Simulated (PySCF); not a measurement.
# Identify the compound

An unknown has the formula C₅H₆O₂. Its calculated NMR data are:

1H NMR (300 MHz, computed): δ 6.99 (m, 1H), 6.55 (m, 1H), 5.31 (m, 1H), 3.90 (s, 3H).

13C{1H} NMR (computed): δ 167.6 (C), 136.0 (CH), 119.5 (CH), 84.8 (CH), 57.3 (CH3).

[PySCF 2.14: shielding tensors at B97-2/pcSseg-2 (GIAO); geometry: PBE0-D3(BJ)/def2-TZVP; single conformer; fast rotation and ring inversion assumed for equivalent nuclei; non-relativistic Hamiltonian; no solvent model]

References, each an isolated molecule treated in the same way: 1H and 13C against TMS.

Problem. Choose the structure that fits.
A. OCc1ccco1
B. COc1ccoc1
C. OCc1ccoc1
D. COc1ccco1

Solution. D. 

- The formula gives 3 degrees of unsaturation (1 ring in the answer).
- 5 carbon signals for 5 carbons: no two carbons are equivalent.
- Carbon types of the structure: 1 × C, 3 × CH, 1 × CH3, which accounts for all hydrogens.
- δC 167.6: aromatic carbon bearing oxygen; an ipso carbon deshielded by its heteroatom.
- δC 136.0: aromatic CH next to the ring oxygen.
- δC 119.5, 84.8: aromatic CH.
- δH 6.99: hydrogen on an aromatic CH next to the ring oxygen; π donation from the O or N substituent shields it against benzene.
- δH 6.55, 5.31: hydrogen on an aromatic CH.

The others: OCc1ccoc1 has carbons computed at 149.5, 148.5, 133.9, 116.4, 61.3, with a different DEPT pattern; COc1ccoc1 has carbons computed at 159.6, 148.4, 125.8, 109.7, 59.6; OCc1ccco1 has carbons computed at 163.6, 148.7, 116.9, 113.9, 62.6, with a different DEPT pattern.

Shifts are as computed. Against solution values, carbons near 30 ppm lie about +3 ppm off and those near 130 ppm about +7 ppm. Of 1211 compounds with measured shifts, 218 miss one by over three times the rms of a fit or turn the order of signals round; such compounds aren't used in these exercises. Multiplicities follow the n + 1 count of equivalent neighbours, as no J values were calculated; m marks all less simple cases, F and P coupling included.

Cost: 4 timed runs behind this (B97-2/pcSseg-2 NMR shielding; inputs of 13 atoms) took 34 to 88 s of wall time each, on one thread of various Arm Neoverse and Intel Xeon processors. The hosts were shared with other jobs, which can slow a run.
